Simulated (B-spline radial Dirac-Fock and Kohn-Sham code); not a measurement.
Calculated with a radial atomic solver, using relaxed Dirac-Fock hole states (ΔSCF) with Breit and QED corrections and a finite nucleus. Free atoms and ions in their tabulated ground configurations, energies from the vacuum level.

Q: Order these levels by binding energy, lowest first.
A. Am²⁺ 2p3/2
B. Db⁺ 2p3/2
C. Mt 2p3/2
D. Fm⁷⁺ 2p3/2
E. Tl⁶⁺ 2p3/2
F. Tl 2s

A: E (12752.8 eV), F (15359.5 eV), A (18527.5 eV), D (20990.6 eV), B (23406.5 eV), C (25541.0 eV).

Q: Order these levels by binding energy, lowest first.
A. Bi⁵⁺ 2p1/2
B. Au⁶⁺ 2p3/2
C. Os⁶⁺ 2s
D. At⁴⁺ 2p3/2
E. Tc⁴⁺ 1s
F. At³⁺ 2s

A: B (12022.3 eV), C (13071.5 eV), D (14259.8 eV), A (15777.8 eV), F (17527.9 eV), E (21107.7 eV).

Q: Order these levels by binding energy, lowest first.
A. I²⁺ 3p3/2
B. Fm⁶⁺ 4p1/2
C. Gd⁶⁺ 3p3/2
D. Sr⁴⁺ 2p1/2
E. Yb²⁺ 3p1/2
F. Cs 3p1/2

A: A (908.2 eV), F (1075.9 eV), C (1648.0 eV), B (1860.6 eV), D (2068.2 eV), E (2192.7 eV).

Q: Order these levels by binding energy, lowest first.
A. Ag⁴⁺ 2p3/2
B. Np⁷⁺ 3p1/2
C. I⁷⁺ 2p3/2
D. Pr⁺ 2p3/2
E. Sb 2p3/2
F. Fr³⁺ 3p1/2

A: A (3423.8 eV), E (4142.0 eV), F (4358.7 eV), C (4664.0 eV), B (5478.4 eV), D (5973.5 eV).

Q: Order these levels by binding energy, lowest first.
A. Pb⁴⁺ 4d5/2
B. Hg³⁺ 4d3/2
C. Co²⁺ 2p1/2
D. V²⁺ 2p3/2
E. Yb⁷⁺ 4s
F. Pu⁷⁺ 5s

A: B (425.1 eV), F (459.4 eV), A (467.2 eV), D (544.6 eV), E (612.8 eV), C (829.6 eV).
